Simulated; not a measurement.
Reactions of C₃H₆O, SMILES `C=CCO`.

Isolated molecules relaxed with PBE0-D4/def2-TZVP; ΔE leaves out vibrations. CCSD(T)/CBS adds triple-zeta CCSD(T) − MP2 to the extrapolated MP2 energy (def2 sets, frozen cores). This one scheme is used for every species, atoms too. DFT in def2-TZVPP. Open shells (•) are unrestricted, without spin–orbit coupling. def2 core potentials past Kr. For Sn outer-core shells are correlated without core-valence functions, so the limit isn't a true one: a few kJ/mol of doubt a bond, and 10 to 20 or more in all where bonds break to atoms. Each species was taken in one conformer, which may not be the lowest.

| reaction | B2PLYP (kJ/mol) | CCSD(T)/CBS(def2) (kJ/mol) |
| --- | --- | --- |
| `C=CCO` + H• → `C=CC[O]`• + H₂ | 9 | 20 |
| `C=CCO` + `[OH]`• → `C=CC[O]`• + H₂O | -52 | -49 |
| `C=CCO` + `[OH][SnH3]` → `OC[O][SnH3]` + `C=C` | 29 | 30 |
| `C=CCO` + `CCNCC` → `C=CCN(CC)CC` + H₂O | -17 | -33 |
| `C=CCO` + `BO` → `BOC=C` + CH₃OH | 39 | 45 |
| `C=CCO` + `BN[SiH3]` → `BN([SiH3])CC=C` + H₂O | -10 | -24 |
| `C=CCO` + `CN[SiH2]Cl` → `C=CN(C)[SiH2]Cl` + CH₃OH | 5 | 5 |
| `C=CCO` + `N=C=O` → `O=C=NCO` + `C=C` | 20 | 24 |

Largest T1 diagnostic: 0.020, for `C=CC[O]`•.

Wall times of runs on species here: PBE0-D4/def2-TZVP vibrational analysis (17 runs), 0.15 s to 4 min each. They ran on 2 to 4 threads of various AMD EPYC and Arm Neoverse processors (where recorded), plus one NVIDIA H100 GPU for one of the runs. Some shared hosts and GPUs; development build.
